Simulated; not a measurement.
A nudged elastic band was laid between two geometries of C2H10N2Si (15 atoms, charge 0, multiplicity 1).

All numbers below come from RKS PBE-D4/def2-SVP.

- movable images: 5
- climbing image: yes
- spring: 5.0 eV/Å²
- optimiser: quadratic models (default)
- start path: IDPP
- force threshold: 0.05 eV/Å
- iteration limit: 60
- end points: relaxed

Image 0:

```xyz
15
Properties=species:S:1:pos:R:3
N -0.492 1.777 1.782
C -0.583 0.915 0.604
C 0.290 -0.332 0.755
Si 0.153 -1.566 -0.683
N 0.550 -0.959 -2.277
H -1.074 2.614 1.652
H 0.473 2.124 1.876
H -1.647 0.605 0.493
H -0.315 1.416 -0.366
H 1.361 -0.035 0.852
H 0.032 -0.853 1.704
H -1.271 -2.054 -0.763
H 1.083 -2.717 -0.399
H -0.098 -0.307 -2.728
H 1.515 -0.681 -2.473
```

Image 6:

```xyz
15
Properties=species:S:1:pos:R:3
N -0.507 2.101 1.456
C -0.575 1.033 0.461
C 0.234 -0.247 0.745
Si 0.116 -1.565 -0.625
N 0.567 -1.043 -2.234
H -0.812 1.734 2.368
H 0.477 2.372 1.597
H -1.647 0.766 0.321
H -0.248 1.454 -0.517
H 1.309 0.008 0.891
H -0.102 -0.714 1.700
H -1.316 -2.025 -0.719
H 1.008 -2.721 -0.253
H -0.066 -0.422 -2.743
H 1.539 -0.781 -2.419
```

Problem. What changes between the two ends?

Solution. No bond is made or broken. The height of N1 over the plane of its neighbours goes from -0.40 to 0.41 Å.

Problem. What energy profile does the band end with?

Solution. The run converged. The highest image is number 3 of 0 to 6, 19.8 kJ/mol above the first end and 22.7 kJ/mol above the last; the last end lies 2.9 kJ/mol below the first. A vibrational analysis at the climbing image gives one clearly imaginary mode, 639i cm⁻¹: a first-order saddle point.

| image | path coordinate (Å) | energy (kJ/mol) | height of N1 over the plane of its neighbours (Å) |
| --- | --- | --- | --- |
| 0 | 0.00 | 0.0 | -0.40 |
| 1 | 0.31 | 1.1 | -0.39 |
| 2 | 0.63 | 7.1 | -0.30 |
| 3 | 0.94 | 19.8 | -0.01 |
| 4 | 1.26 | 6.3 | 0.29 |
| 5 | 1.57 | -1.3 | 0.39 |
| 6 | 1.89 | -2.9 | 0.41 |

Problem. What is the geometry of the highest image?

Solution. 
```xyz
15
Properties=species:S:1:pos:R:3
N -0.407 1.980 1.543
C -0.517 0.997 0.505
C 0.278 -0.304 0.746
Si 0.116 -1.598 -0.637
N 0.565 -1.080 -2.250
H -1.218 2.290 2.064
H 0.488 2.404 1.765
H -1.594 0.745 0.393
H -0.212 1.398 -0.499
H 1.360 -0.059 0.863
H -0.033 -0.764 1.711
H -1.325 -2.034 -0.726
H 0.987 -2.779 -0.289
H -0.052 -0.421 -2.732
H 1.541 -0.826 -2.428
```

Problem. What are the harmonic wavenumbers there?

Solution. 639i, 76, 89, 137, 152, 185, 268, 374, 409, 496, 651, 659, 744, 809, 826, 882, 884, 892, 972, 1020, 1107, 1156, 1208, 1306, 1341, 1373, 1421, 1498, 1536, 2138, 2146, 2838, 2949, 2985, 3008, 3482, 3572, 3576, 3702 cm⁻¹.

The band took 5 iterations and of the order of 110 core-seconds.

Time of the run: 59 s on 2 threads of AMD EPYC 7R13 Processor (Zen 3) (shared host), peak memory 0.18 GiB.
